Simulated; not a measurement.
Reactions of `O[SiH](F)CCl`.

Gas-phase electronic energies from the program, PBE0-D4/def2-TZVP geometries. CBS: MP2 limit from def2 TZ/QZ plus the TZ coupled-cluster correction, frozen cores. This one scheme is used for every species. DFT in def2-TZVPP. One conformer a species, not always the lowest.

| reaction | CCSD(T)/CBS(def2) (kcal/mol) |
| --- | --- |
| `O[SiH](F)CCl` + `S[SiH2]Cl` → `O[SiH](F)S[SiH2]Cl` + `CCl` | -17.2 |
| `O[SiH](F)CCl` + `C[SiH](N)O` → `C[Si@H](O)N[Si@@H](O)F` + `CCl` | -21.9 |
| `O[SiH](F)CCl` + `C1CO1` → `ClCC1CO1` + `O[SiH2]F` | ? |
| `O[SiH](F)CCl` + H₂S → `O[SiH](F)CS` + HCl | -3.8 |
| `O[SiH](F)CCl` + CH₃OH → `CO[SiH](O)F` + `CCl` | -29.0 |
| `O[SiH](F)CCl` + `O[SiH2]F` → `O[SiH](F)O[SiH2]F` + `CCl` | ? |
| `O[SiH](F)CCl` + `[SiH3]P` → `P[SiH2]CCl` + `O[SiH2]F` | 1.8 |
| `O[SiH](F)CCl` + `N[SiH](O)F` → `O[Si@@H](F)N[Si@@H](O)F` + `CCl` | -20.4 |
| `O[SiH](F)CCl` + `O[SiH](O)S` → `O[SiH](O)S[SiH](O)F` + `CCl` | ? |

Q: Fill in the missing values. (Best estimate.)

A: the program gave: `O[SiH](F)CCl` + `C1CO1` → `ClCC1CO1` + `O[SiH2]F`: +4.9 kcal/mol; `O[SiH](F)CCl` + `O[SiH2]F` → `O[SiH](F)O[SiH2]F` + `CCl`: -32.7 kcal/mol; `O[SiH](F)CCl` + `O[SiH](O)S` → `O[SiH](O)S[SiH](O)F` + `CCl`: -19.6 kcal/mol.

Largest T1 diagnostic: 0.013, for `[SiH3]P`.

Wall-clock times of runs on species here (2 to 15 atoms): PBE0-D4/def2-TZVPP single point (21 runs), 0.2 to 8.5 s each on 2 to 4 threads, plus one NVIDIA H100 GPU for 4 of the runs; PBE0-D4/def2-TZVP vibrational analysis (16 runs), 1.5 s to 3.4 min each on 2 to 4 threads. They ran on various AMD EPYC and Arm Neoverse processors (where recorded). Some hosts and some GPUs were shared, and the program was a development build.
